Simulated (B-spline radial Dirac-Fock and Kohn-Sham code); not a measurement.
**Fe⁷⁺: photoemission with 536 eV photons**

System: Fe⁷⁺, configuration [Ar] 3d1.

Calculated with an atomic code on a B-spline grid, using Dirac-Hartree-Slater photoionisation with all multipoles and Dirac-Fock thresholds. The asymmetry parameter β is from the dipole term alone. Kinetic energies are from the vacuum level. Open shells are spread statistically over j, without multiplet splitting.

```
subshell  electrons  binding (eV)  kinetic (eV)  σ (kb)     β
      3s          2         248.7         287.3    79.1  2.00
   3p1/2          2         206.5         329.5    96.4  1.63
   3p3/2          4         204.6         331.4     191  1.64
   3d3/2        0.4         150.0         386.0    8.74  1.24
   3d5/2        0.6         149.8         386.2    13.0  1.24
```

Branching ratios of the spin-orbit partners (statistical value in brackets): 3p 1.99 (2.00), 3d 1.48 (1.50).

Run: 1.7 s of CPU time on 1 thread of Neoverse-V1 (shared host), peak memory 0.31 GiB.
